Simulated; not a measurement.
The numbers below are computed, except where a source is named.
The thorium ion Th44+, configuration [Kr] 4d10. Code: a radial shooting solver on a logarithmic mesh with Libxc functionals. Model: scalar-relativistic Kohn-Sham, LDA (Slater exchange, VWN5 correlation), spin-polarised, spherical densities, finite nucleus; Fermi nuclear charge, rms radius 5.7848 fm.

Unscreened Slater integrals over Kohn-Sham orbitals (hartree). They are taken over the spin-up orbitals.

| integral | value |
|---|---|
| F0(4d,4d) | 2.7257 |
| F2(4d,4d) | 1.3871 |
| F4(4d,4d) | 0.94437 |
| F0(4d,4p) | 2.7231 |
| F2(4d,4p) | 1.3927 |
| G1(4d,4p) | 1.7329 |
| G3(4d,4p) | 1.1096 |
| F0(4d,4s) | 2.7902 |
| G2(4d,4s) | 1.3904 |
| F0(4d,3d) | 3.4973 |
| F2(4d,3d) | 1.0308 |
| F4(4d,3d) | 0.51771 |
| G0(4d,3d) | 0.32356 |
| G2(4d,3d) | 0.41551 |
| G4(4d,3d) | 0.32843 |
| F0(4p,4p) | 2.7283 |
| F2(4p,4p) | 1.4183 |
| F0(4p,4s) | 2.7938 |
| G1(4p,4s) | 1.8738 |
| F0(4p,3d) | 3.4626 |
| F2(4p,3d) | 0.98897 |
| G1(4p,3d) | 0.31699 |
| G3(4p,3d) | 0.32146 |
| F0(4s,4s) | 2.8673 |
| F0(4s,3d) | 3.5916 |
| G2(4s,3d) | 0.34413 |
| F0(3d,3d) | 6.4263 |
| F2(3d,3d) | 3.2878 |
| F4(3d,3d) | 2.1185 |

Run time: the run behind this took 0.19 s on one thread (processor not recorded).
